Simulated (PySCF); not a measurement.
Intended: CHNO, triplet, geometry from GFN2-xTB (a higher spin typed on purpose: for a closed-shell molecule this is an excited state), PBE0/cc-pVDZ, IEF-PCM(water) (PySCF).

Here is a job for PySCF.
```python
from pyscf import gto, scf, dft, solvent

mol = gto.M(
    atom='''
N    -1.09482729    0.24856014    0.20153850
C     0.11772652   -0.30489478    0.21086626
O     1.09211264    0.03411210   -0.43682729
H    -1.77946918   -0.18344909    0.81865126
''',
    basis='cc-pvdz',
    spin=2,
    verbose=3,
)

mf = dft.UKS(mol)
mf.xc = 'pbe0'
mf = mf.PCM()
mf.with_solvent.method = 'IEFPCM-SMD'
mf.with_solvent.eps = 78.3553
mf.kernel()
```

It wrote (shortened):

```
WARN: PCM is an experimental feature. It is still in testing.
Features and APIs may be changed in the future.

Traceback (most recent call last):
  File "input.py", line 20, in <module>
  File "<string>", line 2, in kernel
  File "site-packages/pyscf/scf/hf.py", line 2099, in scf
  File "site-packages/pyscf/scf/hf.py", line 132, in kernel
  File "site-packages/pyscf/solvent/_attach_solvent.py", line 88, in get_veff
  File "site-packages/pyscf/solvent/ddcosmo.py", line 764, in kernel
  File "site-packages/pyscf/solvent/pcm.py", line 470, in _get_vind
  File "site-packages/pyscf/solvent/pcm.py", line 445, in build
RuntimeError: Unknown implicit solvent model: IEFPCM-SMD
```

### Question
Find the mistake and give the fix.

### Answer
The model's name is misspelt. The run stops with an error: `RuntimeError: Unknown implicit solvent model: IEFPCM-SMD`. Mend: 'IEF-PCM'.
```diff
 mf = mf.PCM()
-mf.with_solvent.method = 'IEFPCM-SMD'
+mf.with_solvent.method = 'IEF-PCM'
 mf.with_solvent.eps = 78.3553
```
The mended run converges to -168.37979 Eh.
